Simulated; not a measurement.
Species: Pu+. Configuration: [Rn] 5f6 7s1.

Method: Dirac Kohn-Sham, exchange-only LDA, spin-unpolarised, spherical densities, finite nucleus; open shells fill j = l - 1/2 first; Fermi nuclear charge, rms radius 5.8948 fm; computed with a radial shooting solver on a logarithmic mesh with Libxc functionals.

Energy parts (hartree):
| part | energy |
|---|---|
| total | -29644.8694 |
| kinetic | 36671.8649 |
| electron-nucleus | -76860.9386 |
| Hartree | 11017.3358 |
| exchange | -473.1316 |

Orbitals (lengths in bohr, moments of r in powers of bohr; r(max) is where P^2 peaks):
\begin{tabular}{lrrrr}
orbital & occ. & eigenvalue (hartree) & r(max) & small-component weight \\ \hline
1s1/2 & 2 & -4475.430 & 0.007824 & 1.34e-01 \\
2s1/2 & 2 & -842.8792 & 0.04703 & 3.17e-02 \\
2p1/2 & 2 & -814.5970 & 0.03332 & 3.19e-02 \\
2p3/2 & 4 & -658.1808 & 0.04252 & 2.67e-02 \\
3s1/2 & 2 & -214.2837 & 0.1329 & 1.09e-02 \\
3p1/2 & 2 & -201.1433 & 0.1227 & 1.09e-02 \\
3p3/2 & 4 & -164.9074 & 0.1409 & 9.35e-03 \\
3d3/2 & 4 & -143.7857 & 0.1081 & 9.25e-03 \\
3d5/2 & 6 & -136.5138 & 0.1129 & 8.88e-03 \\
4s1/2 & 2 & -55.29373 & 0.2953 & 3.99e-03 \\
4p1/2 & 2 & -49.28826 & 0.2908 & 3.90e-03 \\
4p3/2 & 4 & -39.72971 & 0.3260 & 3.30e-03 \\
4d3/2 & 4 & -30.08537 & 0.3133 & 3.10e-03 \\
4d5/2 & 6 & -28.33843 & 0.3234 & 2.96e-03 \\
4f5/2 & 6 & -15.63626 & 0.2732 & 2.62e-03 \\
4f7/2 & 8 & -15.17250 & 0.2776 & 2.56e-03 \\
5s1/2 & 2 & -12.46117 & 0.6095 & 1.32e-03 \\
5p1/2 & 2 & -10.07768 & 0.6253 & 1.22e-03 \\
5p3/2 & 4 & -7.74335 & 0.6981 & 1.01e-03 \\
5d3/2 & 4 & -4.23543 & 0.7507 & 8.10e-04 \\
5d5/2 & 6 & -3.88918 & 0.7745 & 7.63e-04 \\
5f5/2 & 6 & -0.26036 & 0.9886 & 3.29e-04 \\
5f7/2 & 0 & -0.22382 & 1.010 & 3.08e-04 \\
6s1/2 & 2 & -1.96425 & 1.297 & 3.13e-04 \\
6p1/2 & 2 & -1.27892 & 1.415 & 2.47e-04 \\
6p3/2 & 4 & -0.91689 & 1.625 & 1.81e-04 \\
7s1/2 & 1 & -0.30397 & 3.339 & 4.10e-05 \\
\end{tabular}

The highest occupied level is 5f5/2 at -7.085 eV. Summed over all electrons, <r^2> = 75.09 bohr^2, which gives a Langevin (diamagnetic) susceptibility term of -59.5 x 10^-6 cm^3/mol. The density falls to 0.001 e/bohr^3 at r = 4.61 bohr.

The run behind this took 0.18 s of wall time on one thread (processor not recorded).
